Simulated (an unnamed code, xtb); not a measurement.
Pulling on the N5–H6 bond in AlH6N (SMILES N.[AlH3]) (multiplicity 1 held, fragments rigid). Energies count from the point at 1.016 Å.
Geometry at that point (charge 0, multiplicity 1):
```
atom    x (Å)    y (Å)    z (Å)
----  -------  -------  -------
Al    -0.6463  -0.1085   0.4767
H      0.0671  -0.8154   1.7178
H     -1.0928   1.4142   0.6527
H     -1.5252  -1.0271  -0.4891
N      1.0080   0.1692  -0.7435
H      0.7469   0.6228  -1.6143
H      1.4448  -0.7187  -0.9734
H      1.7049   0.7502  -0.2863
```

R- and RO- levels are restricted; in cc, def2 and unpolarised 6-31G sets they are followed outwards from rest. Active spaces are followed from a long bond inwards. Curves can end on different states.

Cores are frozen in the correlated methods.

Run with the unnamed code with Gaussian orbitals; xtb for the GFN methods.  The GFN methods have no spin term and hold the electronic entropy of 300 K.

Energies in kcal/mol.

```csv
R (Å),GFN2-xTB,R-MP2/cc-pV(D+d)Z,R-SCS-MP2/cc-pV(D+d)Z,"FIC-MRCISD+Q on CASSCF(2,2)/cc-pV(D+d)Z"
0.813,33.5,36.8,37.0,37.1
0.914,6.4,7.7,7.8,7.9
1.016,0.0,0.0,0.0,0.0
1.118,3.5,3.8,3.7,3.6
1.219,11.7,13.5,13.3,13.0
1.372,27.1,32.8,32.4,31.5
1.524,43.0,53.2,52.5,50.7
1.778,66.2,84.1,82.8,78.0
2.032,82.8,108.3,106.2,97.0
2.337,96.0,128.4,125.1,109.8
2.743,106.6,142.1,136.6,116.5
3.251,113.1,143.6,134.6,118.7
```

Doubts at one or more of the structures used: a restricted determinant that unrestricted orbitals would lower (R-MP2/cc-pV(D+d)Z, R-SCS-MP2/cc-pV(D+d)Z).
